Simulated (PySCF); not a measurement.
Series: organo-tetrel cages (RE)4S6. Gas-phase values, no solvent. Each species was relaxed from one start; no search for lower structures was made at this level. In the def2 sets, heavy atoms carry core potentials. All members: neutral, multiplicity 1. Level: PBE0-D3(BJ)/def2-SVP // PBE-D3(BJ)/def2-SVP (PySCF), beside PBE-D3(BJ)/def2-SVP (PySCF) at the same geometries. 

```tsv
species	HOMO–LUMO gap, PBE (eV)	HOMO–LUMO gap, PBE0-D3(BJ) (eV)
(C6H5Sn)4S6	3.17	5.15
(CH3Sn)4S6	3.26	5.25
(C6H5Si)4S6	3.87	5.87
(CH3Ge)4S6	3.98	6.09
(CH3Si)4S6	4.38	withheld
```

Problem. Fit y = a + b·x, y being the HOMO–LUMO gap at the first level, to the 4 complete rows by least squares, with x = the PBE value in eV. Give a, b and the rms residual, and predict the withheld value.

Solution. Means of the 4 rows: x̄ = 3.57, ȳ = 5.59 eV. Σ(x − x̄)² = 0.5142 and Σ(x − x̄)(y − ȳ) = 0.5704, so b = 1.109 and a = ȳ − b·x̄ = 1.631 eV. The rms residual is 0.035 eV. At x = 4.38 the line gives 6.49 eV, outside the range of the fitted rows. The run for (CH3Si)4S6 gave 6.28 eV, so the line is off by 0.21 eV, more than twice the rms residual.

Codes: PySCF.
